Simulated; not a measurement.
Ge(vinyl)F3 (C2H3F3Ge), relaxed as a singlet with RKS PBE0-D4/def2-SVP, starting from the GFN2-xTB geometry. Force threshold 0.02 eV/Å.

Start:

Cartesian coordinates in Å:
```
Ge -0.199 -0.396 1.173
C 0.621 0.381 -0.436
C 0.007 0.426 -1.603
H 1.617 0.770 -0.283
H -0.987 0.035 -1.745
H 0.486 0.862 -2.466
F -1.695 0.299 1.685
F 0.785 -0.313 2.585
F -0.634 -2.065 1.090
```

| step | energy (eV) | largest force component (eV/Å) | SCF passes |
| --- | --- | --- | --- |
| 1 | -66761.6697 | 1.760 | 15 |
| 2 | -66761.7555 | 0.600 | 20 |
| 3 | -66761.7626 | 0.057 | 20 |
| 4 | -66761.7627 | 0.032 | 21 |
| 5 | -66761.7631 | 0.013 | 14 |
| 6 | -66761.7631 | 0.016 | 14 |
| 7 | -66761.7632 | 0.013 | 14 |
| 8 | -66761.7639 | 0.147 | 19 |
| 9 | -66761.7649 | 0.200 | 19 |
| 10 (rejected) | -66761.7576 | 0.575 | 19 |
| 11 | -66761.7730 | 0.126 | 18 |
| 12 | -66761.7802 | 0.100 | 18 |
| 13 (rejected) | -66761.7724 | 0.419 | 18 |
| 14 | -66761.7874 | 0.095 | 19 |
| 15 | -66761.7947 | 0.092 | 19 |
| 16 | -66761.8036 | 0.169 | 18 |
| 17 (rejected) | -66761.7968 | 0.563 | 18 |
| 18 | -66761.8114 | 0.096 | 19 |
| 19 | -66761.8170 | 0.096 | 19 |
| 20 | -66761.8196 | 0.182 | 19 |
| 21 | -66761.8215 | 0.122 | 20 |
| 22 | -66761.8232 | 0.045 | 20 |
| 23 | -66761.8234 | 0.016 | 21 |

Force components are those of the run's own axes.

End:

```xyz
9

Ge   -0.172   -0.478    1.131
C     0.678    0.093   -0.473
C    -0.051    0.656   -1.439
H     1.758   -0.051   -0.578
H    -1.131    0.802   -1.337
H     0.407    0.995   -2.374
F    -1.851   -0.113    1.067
F     0.426    0.260    2.562
F    -0.063   -2.165    1.439
```

By distances, no bond broke or formed. The bond that changes most is Ge1–C2, from 1.97 to 1.90 Å (atoms count from 1).

The force fell under the threshold at step 5, but the optimiser went on and released 0.060 eV more. No frequencies were taken in this run, so the end may be a saddle point.

Run time 48 s (4 threads of Intel Xeon Platinum 8259CL on a shared host).
